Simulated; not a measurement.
Results of a calculation; reference values are marked as such.
The actinium ion Ac2+, configuration [Rn] 7s1. Code: a radial shooting solver on a logarithmic mesh with Libxc functionals. Model: Dirac Kohn-Sham, PBE, spin-unpolarised, spherical densities, finite nucleus; Fermi nuclear charge, rms radius 5.6697 fm.

Spin-orbit splittings of the eigenvalues, e(l+1/2) - e(l-1/2), with zeta = 2 splitting/(2l+1) and mean radii in bohr:

| shell | occ. | splitting (eV) | zeta (eV) | <r> j=l-1/2 | <r> j=l+1/2 |
|---|---|---|---|---|---|
| 2p | 6 | 3249 | 2166 | 0.04833 | 0.05815 |
| 3p | 6 | 741.9 | 494.6 | 0.1455 | 0.1632 |
| 3d | 10 | 153.1 | 61.24 | 0.1410 | 0.1463 |
| 4p | 6 | 190.0 | 126.7 | 0.3365 | 0.3724 |
| 4d | 10 | 35.24 | 14.10 | 0.3710 | 0.3819 |
| 4f | 14 | 8.876 | 2.536 | 0.3761 | 0.3817 |
| 5p | 6 | 42.62 | 28.41 | 0.7480 | 0.8279 |
| 5d | 10 | 6.175 | 2.470 | 0.9446 | 0.9741 |
| 6p | 6 | 6.907 | 4.605 | 1.790 | 2.007 |

Time and hardware: the run behind this took 0.23 s of wall time on one thread (processor not recorded).
